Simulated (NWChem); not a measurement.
|  | SMILES | formula | geometry optimised at |
|---|---|---|---|
| A | C[O][Sn][NH2] | CH5NOSn, singlet | PBE-D3(BJ)/def2-SVP |
| B | CC#C[SiH2]Cl | C3H5ClSi | PBE-D3(BJ)/def2-SVP |
| C | F[SiH2][SiH2][SiH3] | Si3H7F | PBE0/def2-SVP |
| D | [NH]=[W]([F])([F])=[S] | WNHSF2 | PBE0/def2-SVP |

Q: Rank by dipole moment, lowest first, as NWChem gives it at PW6B95/def2-SVP; def2 core potentials past Kr. Flexible species stand in one conformer each, which need not be the lowest.

A: C (1.36 D), D (1.84 D), A (2.20 D), B (2.79 D)
